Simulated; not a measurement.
Reactions of C3H5BrSi (`[SiH3]C#CCBr`).

Calculated with an electronic-structure code (gas phase, PBE0-D4/def2-TZVP geometries, no zero-point term in ΔE). CBS: MP2 limit from def2 TZ/QZ plus the TZ coupled-cluster correction, frozen cores. This one scheme is used for every species, atoms too. Open shells (•) are unrestricted, without spin–orbit coupling. Spin–orbit coupling would lower the free atoms: a little for C, Si; clearly for Br. Elements past krypton have def2 core potentials. For Br, I outer-core shells are correlated without core-valence functions, so the limit isn't a true one: a few kJ/mol of doubt a bond, and 10 to 20 or more in all where bonds break to atoms. Scalar relativity is left out up to krypton. Each species was taken in one conformer, which may not be the lowest.

**Question.** Order these by ΔE at CCSD(T)/CBS, lowest first. (An estimate is asked.)
A. `[SiH3]C#CCBr` → Br• + 3 C• + 5 H• + Si•
B. `[SiH3]C#CCBr` + `[NH2][AlH2]` → `[AlH2][NH]C#C[SiH3]` + `CBr`
C. `[SiH3]C#CCBr` + HI → `BrCI` + `C#C[SiH3]`
D. `[SiH3]C#CCBr` + H₂ → `CC#C[SiH3]` + HBr
E. `[SiH3]C#CCBr` + H₂O → `OC#C[SiH3]` + `CBr`
F. `[SiH3]C#CCBr` + `[SiH3]Br` → `BrC[SiH2]Br` + `C#C[SiH3]`
G. `[SiH3]C#CCBr` → `[SiH3]C1=C(Br)C1`

**Answer.** D (-0.91 eV), F (-0.33 eV), B (+0.16 eV), C (+0.29 eV), E (+0.71 eV), G (+0.96 eV), A (+38.50 eV).

Largest T1 diagnostic: 0.014, for `[AlH2][NH]C#C[SiH3]`.

Wall times of runs on species here (2 to 11 atoms): PBE0-D4/def2-TZVP relaxation (15 runs), 0.15 to 73 s each; PBE0-D4/def2-TZVP vibrational analysis (12 runs), 0.15 s to 2.7 min each. They ran on 2 to 4 threads of AMD EPYC 7R13 or Arm Neoverse V1 (where recorded). Some hosts were shared, and the program was a development build.
